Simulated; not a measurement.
Md+, configuration [Rn] 5f11 7s2 7p1 (not the ground configuration). All-electron calculation, scalar-relativistic Kohn-Sham, BLYP, spin-polarised, spherical densities, finite nucleus; open shells are filled with parallel spins first (spin-orbit coupling, left out, can overturn this in heavy ions); Fermi nuclear charge, rms radius 5.89 fm (estimated from 0.836 A^(1/3) + 0.57 fm). Program: a radial shooting solver on a logarithmic mesh with Libxc functionals.

Unscreened Slater integrals over Kohn-Sham orbitals (hartree). They are taken over the spin-up orbitals.

F0(7p,7p): 0.21852
F2(7p,7p): 0.12059
F0(7p,7s): 0.24598
G1(7p,7s): 0.13398
F0(7p,5f): 0.28243
F2(7p,5f): 0.043110
G2(7p,5f): 0.010822
G4(7p,5f): 0.0096929
F0(7p,6p): 0.27437
F2(7p,6p): 0.065354
G0(7p,6p): 0.011179
G2(7p,6p): 0.015533
F0(7s,7s): 0.29605
F0(7s,5f): 0.37494
G3(7s,5f): 0.019432
F0(7s,6p): 0.35965
G1(7s,6p): 0.039204
F0(5f,5f): 0.90619
F2(5f,5f): 0.45269
F4(5f,5f): 0.29695
F6(5f,5f): 0.21860
F0(5f,6p): 0.68890
F2(5f,6p): 0.29458
G2(5f,6p): 0.17771
G4(5f,6p): 0.13371
F0(6p,6p): 0.59968
F2(6p,6p): 0.32814

Derived for the open shells (J is the average intra-shell exchange parameter used in DFT+U). 5f: F4/F2 = 0.656, F6/F2 = 0.483, J = (286 F2 + 195 F4 + 250 F6)/6435 = 0.03761 hartree. 7p: J = F2/5 = 0.02412 hartree.

Timing: the calculation behind this took 0.35 s of wall time on one thread of Intel Xeon Platinum 8375C. The host was shared with other jobs, which can slow a run.
